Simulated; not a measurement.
Someone meant to run B3LYP/STO-3G run with an electronic-structure code on C2H8ClNSi (SMILES CNC[SiH2]Cl), singlet, at a GFN2-xTB geometry.

Here is a job for the program.
Input:
```yaml
crystal:
  periodic: [false, false, false]
  atoms:
    - {symbol: C, position_ang: [2.86264030, 0.36206648, 0.77791815]}
    - {symbol: N, position_ang: [1.41876138, 0.25324269, 0.77122247]}
    - {symbol: C, position_ang: [0.81570371, 0.75874337, -0.45096661]}
    - {symbol: Si, position_ang: [-1.08236592, 0.63418656, -0.34185398]}
    - {symbol: Cl, position_ang: [-1.57507505, -1.31760039, -0.19019063]}
    - {symbol: H, position_ang: [3.24728566, -0.06071979, 1.70440658]}
    - {symbol: H, position_ang: [3.13229669, 1.41839054, 0.73803762]}
    - {symbol: H, position_ang: [3.00704349, 0.20916154, 0.52308569]}
    - {symbol: H, position_ang: [1.15463725, -0.71892690, 0.90311079]}
    - {symbol: H, position_ang: [1.10659520, 1.80856753, -0.54570373]}
    - {symbol: H, position_ang: [1.20418489, 0.24952941, -1.35150958]}
    - {symbol: H, position_ang: [-1.57100729, 1.31917975, 0.84811661]}
    - {symbol: H, position_ang: [-1.68997159, 1.15463308, -1.56600501]}
basis:
  gaussian:
    orbitals: STO-3G
hamiltonian:
  xc: b3lyp
```

The log (banner, timings and long lists left out):

```
Functional definition: B3LYP
516 factors; integrals over basis functions are off by at most 3.2e-5 eV
mean field evaluation 1: about -23739.9881 eV, gradient 2.2e1 eV
mean field evaluation 2: about -23740.9410 eV, gradient 1.6e1 eV
mean field evaluation 4: about -23741.8221 eV, gradient 3.0e-1 eV
mean field evaluation 8: about -23741.7845 eV, gradient 2.4e-3 eV
mean field -23741.78448074 eV, -872.4944869077 hartree, gradient 5.5e-5 eV, S^2 0.000000; 0 other end points of the search recorded, 0 dependent functions left out
reference -23741.78469921 eV, -872.4944949364 hartree; 29, 29 occupied and 12, 12 virtual orbitals, 516 factors
Total energy: -23741.78469921 eV, -872.4944949364 hartree
```

Problem. What went wrong, and how is it mended?

Solution. Two atoms were placed far too close. The run ends without an error, but with the wrong result: -872.49449 Eh against -875.46815 Eh for the correct input (2.97 Eh). Mend: move them back to a bonding distance.
```diff
-    - {symbol: H, position_ang: [3.00704349, 0.20916154, 0.52308569]}
+    - {symbol: H, position_ang: [3.34398425, -0.14761666, -0.07152338]}
```
